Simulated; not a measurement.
A set of 12 reactions (atomization), with CCSD(T)/CBS values in kJ/mol:

| reaction | ΔE |
| --- | --- |
| `C[Si](C)(Cl)C#N` → 3 C• + Cl• + 6 H• + N• + Si• | 4857.7 |
| `ClC[SiH2]Br` → Br• + C• + Cl• + 4 H• + Si• | 2543.9 |
| `CN([SiH3])CF` → 2 C• + F• + 8 H• + N• + Si• | 4631.8 |
| `O[SiH](Cl)O[SiH2]Cl` → 2 Cl• + 4 H• + 2 O• + 2 Si• | 3707.8 |
| `C#CBN=C` → B• + 3 C• + 4 H• + N• | 3905.2 |
| `CCOB(F)F` → B• + 2 C• + 2 F• + 5 H• + O• | 4756.8 |
| `NC1=[CH][AlH][SiH2]1` → Al• + 2 C• + 6 H• + N• + Si• | 3863.4 |
| `C#C/C=C\[SiH3]` → 4 C• + 6 H• + Si• | 4439.5 |
| `Oc1ccccc1` → 6 C• + 6 H• + O• | 6140.4 |
| `CC[O][InH2]` → 2 C• + 7 H• + In• + O• | 3694.1 |
| `CB([SeH])[SeH]` → B• + C• + 5 H• + 2 Se• | 3056.4 |
| `CC(=O)[O][SnH3]` → 2 C• + 6 H• + 2 O• + Sn• | 4035.0 |

Calculated with an electronic-structure code (gas phase, PBE0-D4/def2-TZVP geometries, no zero-point term in ΔE). CCSD(T)/CBS adds triple-zeta CCSD(T) − MP2 to the extrapolated MP2 energy (def2 sets, frozen cores). This one scheme is used for every species, atoms too. Functionals use def2-TZVPP. B3LYP here is the variant with VWN-RPA as its local correlation; programs differ in this. Open shells (•) are unrestricted, without spin–orbit coupling. Spin–orbit coupling would lower the free atoms: a little for Al, B, C, Cl, F, O, Si; clearly for Br, Se; strongly for In, Sn. Elements past krypton have def2 core potentials. For Br, In, Se, Sn outer-core shells are correlated without core-valence functions, so the limit isn't a true one: a few kJ/mol of doubt a bond, and 10 to 20 or more in all where bonds break to atoms. Scalar relativity is left out up to krypton. Each species was taken in one conformer, which may not be the lowest. Close contacts that the SMILES don't draw, and that count in the energies: Sn···O 2.65 Å in `CC(=O)[O][SnH3]`.

Q: Give the mean, mean absolute and largest difference (level minus CCSD(T)/CBS, kJ/mol) for: PBE-D4, r2SCAN-D4, PBE0-D4, B3LYP-D4, B2PLYP, PBE, r2SCAN, PBE0, HF/def2-TZVPP, SCS-MP2/def2-TZVPP, CCSD/def2-TZVPP, CCSD(T)/def2-TZVPP, HF/CBS(def2), MP2/CBS(def2). (Estimate.)

A: The calculation gave: 
```tsv
level	mean	mean absolute	largest
PBE-D4	92.1	95.3	260.1
r2SCAN-D4	15.8	20.4	70.4
PBE0-D4	13.2	35.5	118.7
B3LYP-D4	-2.8	23.1	-60.3
B2PLYP	-42.4	44.5	-83.4
PBE	68.3	78.4	228.2
r2SCAN	9.9	19.1	62.4
PBE0	-7.0	34.3	-99.9
HF/def2-TZVPP	-1120.4	1120.4	-1647.9
SCS-MP2/def2-TZVPP	-57.3	57.3	-75.3
CCSD/def2-TZVPP	-176.9	176.9	-270.0
CCSD(T)/def2-TZVPP	-108.9	108.9	-149.8
HF/CBS(def2)	-1113.9	1113.9	-1641.3
MP2/CBS(def2)	81.1	81.1	188.2
```

The largest T1 diagnostic in the set is 0.018, for Al• (customary mark 0.045).

CCSD(T)/CBS is a level of theory with its own doubt, and the functionals carry their triple-zeta basis error, so these figures describe this set and don't rank the functionals.

Wall-clock times of runs on species here (8 to 13 atoms): PBE-D4/def2-TZVPP single point (12 runs), 1.9 to 6.5 s each on 2 to 4 threads, plus one NVIDIA H100 GPU for 2 of the runs; r2SCAN-D4/def2-TZVPP single point (12 runs), 2.2 to 7.5 s each on 2 to 4 threads, plus one NVIDIA H100 GPU for 2 of the runs; PBE0-D4/def2-TZVP relaxation (12 runs), 19 to 70 s each on 2 to 4 threads, plus one NVIDIA H100 GPU for 3 of the runs; PBE0-D4/def2-TZVP vibrational analysis (6 runs), 74 s to 5.3 min each on 2 to 4 threads, plus one NVIDIA H100 GPU for one of the runs. They ran on various AMD EPYC, Arm Neoverse and Intel Xeon processors (where recorded). Some hosts and some GPUs were shared, so the times are rough. The program was a development build.
